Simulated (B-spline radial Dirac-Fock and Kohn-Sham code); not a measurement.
## Form factor and incoherent scattering function of Am⁴⁹⁺

System: the Am⁴⁹⁺ ion, configuration 1s2 2s2 2p6 3s2 3p6 3d10 4s2 4p6 4d10.

Calculated with a radial B-spline solver, using Dirac-Fock orbitals of the configuration average with a finite nucleus. f₀ is the Fourier transform of the spherical electron density, S the Waller-Hartree incoherent function, and s = sin θ/λ. The electron scattering factor follows from the Mott-Bethe formula f_e = 0.023934 Å⁻¹·(Z − f₀)/s².

```csv
s (Å⁻¹),f₀,S,f_e (Å)
0,46.000,0.000,–
0.05,45.958,0.034,469.508
0.1,45.833,0.136,117.677
0.15,45.625,0.305,52.522
0.2,45.336,0.538,29.716
0.25,44.969,0.832,19.159
0.3,44.527,1.183,13.422
0.35,44.014,1.587,9.962
0.4,43.433,2.037,7.714
0.45,42.789,2.531,6.171
0.5,42.088,3.060,5.066
0.6,40.535,4.207,3.621
0.7,38.819,5.433,2.744
0.8,36.988,6.702,2.169
0.9,35.090,7.983,1.770
1,33.170,9.251,1.480
1.1,31.269,10.492,1.261
1.2,29.422,11.698,1.090
1.4,25.999,13.996,0.843
1.6,23.050,16.154,0.673
1.8,20.623,18.185,0.549
2,18.685,20.092,0.457
2.5,15.408,24.238,0.305
3,13.231,27.438,0.217
3.5,11.330,29.878,0.163
4,9.559,31.827,0.128
5,6.843,34.861,0.084
6,5.383,37.150,0.060
```

f₀ starts at the number of electrons, 46, and has fallen to half at s ≈ 1.60 Å⁻¹. The sum of ⟨r²⟩ over the electrons is 2.277 bohr². For an ion f_e diverges as s goes to zero, because of the net charge.
